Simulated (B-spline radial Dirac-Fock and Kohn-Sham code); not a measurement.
# Atomic astatine: differential elastic cross section for electrons at 116 keV

Method: relativistic (Dirac) partial waves in the static field of the Dirac-Fock atom with Furness-McCarthy exchange, without polarisation or absorption potentials. Computed with a radial atomic solver.

Input file task.json (cfg lists n, l and occupation; rrms is the nuclear radius in fm):

```json
{"items": [{
  "Z": 85,
  "q": 0,
  "cfg": [[1, 0, 2], [2, 0, 2], [2, 1, 6], [3, 0, 2], [3, 1, 6], [3, 2, 10], [4, 0, 2], [4, 1, 6], [4, 2, 10], [4, 3, 14], [5, 0, 2], [5, 1, 6], [5, 2, 10], [6, 0, 2], [6, 1, 5]],
  "A": 210,
  "rrms": 5.5391,
  "do": "elastic",
  "energies": [[116000.0, 0]],
  "theta": [0, 0.5, 1, 2, 4, 8, 12, 16, 24, 32, 45, 60, 75, 90, 105, 120, 135, 150, 165, 180]
}]}
```

Command: `python xray2_run.py task.json out`

```
θ (°)  dσ/dΩ (a₀²/sr)  Sherman function
    0             825             0.000
  0.5             476             0.000
    1             174             0.000
    2            35.7             0.000
    4            4.96             0.000
    8           0.540             0.000
   12           0.138             0.002
   16          0.0501             0.005
   24          0.0121             0.016
   32         0.00445             0.028
   45         0.00145             0.022
   60        0.000617            -0.045
   75        0.000337            -0.160
   90        0.000211            -0.290
  105        0.000146            -0.397
  120        0.000110            -0.453
  135        8.85e-05            -0.437
  150        7.63e-05            -0.344
  165        6.99e-05            -0.190
  180        6.79e-05             0.000
```

Question: What integrated cross sections go with this distribution?

Answer: The total elastic cross section is 0.835 a₀², the first transport cross section 0.00470 a₀² and the second, weighted with (3/2) sin²θ, 0.0104 a₀². The mean deflection is ⟨1 − cos θ⟩ = 0.00563, and 0.090 % of the collisions scatter beyond 90°.

Phase shifts modulo π (rad) for κ = −1 to −5: 1.118, -0.039, -0.602, -0.965, -1.226.
